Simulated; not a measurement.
A set of 12 reactions (isomerisation), with CCSD(T)/CBS values in kJ/mol:

| reaction | ΔE |
| --- | --- |
| `FC(F)C(F)COC(F)(F)F` → `FCC(F)(F)COC(F)(F)F` | -6.2 |
| `FC(F)C(F)COC(F)(F)F` → `FCC(F)(F)OCC(F)(F)F` | -4.8 |
| `O=[C]([SiH3])[GaH2]` → `[CH2]1O[SiH2][GaH]1` | -122.8 |
| `OC(F)([SiH3])[SiH3]` → `O[SiH2]C[SiH2]F` | -432.3 |
| `C[C@H]1CC[C@@H](O)CC1` → `CCCCC(=O)CC` | 32.1 |
| `CB(O)C(=N)S` → `CNB(S)C=O` | -4.4 |
| `BCCOC` → `BC(O)CC` | -46.5 |
| `CB(C)N=C=O` → `BC1OCC1=N` | 403.3 |
| `O[SiH2]C[SiH2]Cl` → `C[Si](O)([SiH3])Cl` | -5.8 |
| `FC1=NC[Se]1` → `FC1([SeH])C=N1` | 116.7 |
| `CB(O)C(=N)S` → `C=C(N)SBO` | -26.3 |
| `CC1(Cl)CO1` → `C=CC(O)Cl` | -38.0 |

Gas-phase electronic energies from the program, PBE0-D4/def2-TZVP geometries. CCSD(T)/CBS is the MP2 limit (def2-TZVPP, def2-QZVPP) plus CCSD(T) − MP2 in def2-TZVPP, frozen cores. DFT in def2-TZVPP. B3LYP here is the variant with VWN-RPA as its local correlation; programs differ in this. For Ga, Se outer-core shells are correlated without core-valence functions, which leaves a few kJ/mol of doubt a bond. Scalar relativity is left out up to krypton. One conformer a species, not always the lowest. Close contacts that the SMILES don't draw, and that count in the energies: O···B 1.67 Å in `BC(O)CC`.

(1) Give the mean, mean absolute and largest difference (level minus CCSD(T)/CBS, kJ/mol) for: PBE-D4, r2SCAN-D4, B3LYP-D4, ωB97M-V, PBE, r2SCAN, PBE0, HF/def2-TZVPP, SCS-MP2/def2-TZVPP, CCSD(T)/def2-TZVPP, HF/def2-QZVPP, SCS-MP2/def2-QZVPP, MP2/CBS(def2), CCSD/CBS(def2). (Estimate.)

The largest T1 diagnostic in the set is 0.018, for `O=[C]([SiH3])[GaH2]` (customary mark 0.02).

CCSD(T)/CBS is a level of theory with its own doubt, and the functionals carry their triple-zeta basis error, so these figures describe this set and don't rank the functionals.

Results:

(1) Computed: 
| level | mean | mean absolute | largest |
| --- | --- | --- | --- |
| PBE-D4 | 3.5 | 11.4 | 45.9 |
| r2SCAN-D4 | 3.4 | 7.3 | 26.4 |
| B3LYP-D4 | 2.2 | 8.7 | 22.5 |
| ωB97M-V | 1.6 | 3.3 | 14.2 |
| PBE | 3.4 | 11.9 | 44.1 |
| r2SCAN | 3.3 | 7.4 | 26.9 |
| PBE0 | 1.9 | 7.4 | 23.1 |
| HF/def2-TZVPP | 1.1 | 14.4 | 43.6 |
| SCS-MP2/def2-TZVPP | 1.5 | 4.8 | 11.8 |
| CCSD(T)/def2-TZVPP | 1.4 | 2.4 | 7.1 |
| HF/def2-QZVPP | 1.1 | 14.9 | 44.7 |
| SCS-MP2/def2-QZVPP | 0.7 | 4.8 | -12.6 |
| MP2/CBS(def2) | 0.1 | 8.3 | 23.1 |
| CCSD/CBS(def2) | -0.6 | 2.3 | 6.3 |

Wall times of runs on species here (7 to 22 atoms): PBE-D4/def2-TZVPP single point (22 runs), 1.7 to 5 s each on 2 to 4 threads, plus one NVIDIA H100 GPU for 5 of the runs; B3LYP-D4/def2-TZVPP single point (22 runs), 3 to 13 s each on 2 to 4 threads, plus one NVIDIA H100 GPU for 5 of the runs; MP2/def2-QZVPP single point (22 runs), 7 to 50 s each on 2 to 4 threads, plus one NVIDIA H100 GPU for 5 of the runs; PBE0-D4/def2-TZVP vibrational analysis (14 runs), 86 s to 3.7 min each on 4 threads, plus one NVIDIA H100 GPU for 3 of the runs. They ran on various AMD EPYC, Arm Neoverse and Intel Xeon processors (where recorded). Some hosts and some GPUs were shared with other jobs. The program was a development build.
